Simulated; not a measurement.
All-electron atom: the rhenium ion Re+ in [Xe] 4f14 5d5 6s1. Calculated with a radial shooting solver on a logarithmic mesh with Libxc functionals: Dirac Kohn-Sham, BP86, spin-unpolarised, spherical densities, finite nucleus; open shells fill j = l - 1/2 first; Fermi nuclear charge, rms radius 5.3698 fm.

Normalised radial functions P(r) = r R(r) (large component), r in bohr:

```
   r/bohr * 5p3/2 (the largest magnitude, 0.99, reaches the edge; | marks zero)
  0.00123                             *
 0.001654                             *
 0.002242                             *
 0.003038                             *
 0.004117                             *
  0.00558                             |*
 0.007502                             |*
  0.01017                             | *
  0.01378                             |  *
  0.01867                             |   *
  0.02531                             |     *
   0.0343                             |      *
  0.04612                             |      *
   0.0625                             |   *
  0.08471                            *|
   0.1148                     *       |
   0.1556                   *         |
   0.2092                         *   |
   0.2835                             |        *
   0.3842                             |              *
   0.5207                             |     *
   0.7057               *             |
   0.9488  *                          |
    1.286   *                         |
    1.743             *               |
    2.362                      *      |
    3.201                           * |
    4.303                             *
    5.832                             *
    7.904                             *
```

5p3/2: eigenvalue -51.532 eV, 3 radial nodes at r = 0.0801, 0.231, 0.572 bohr, <r> = 1.24 bohr, 90 % of the charge inside 1.81 bohr.

Time and hardware: the run behind this took 0.17 s on one thread (processor not recorded).
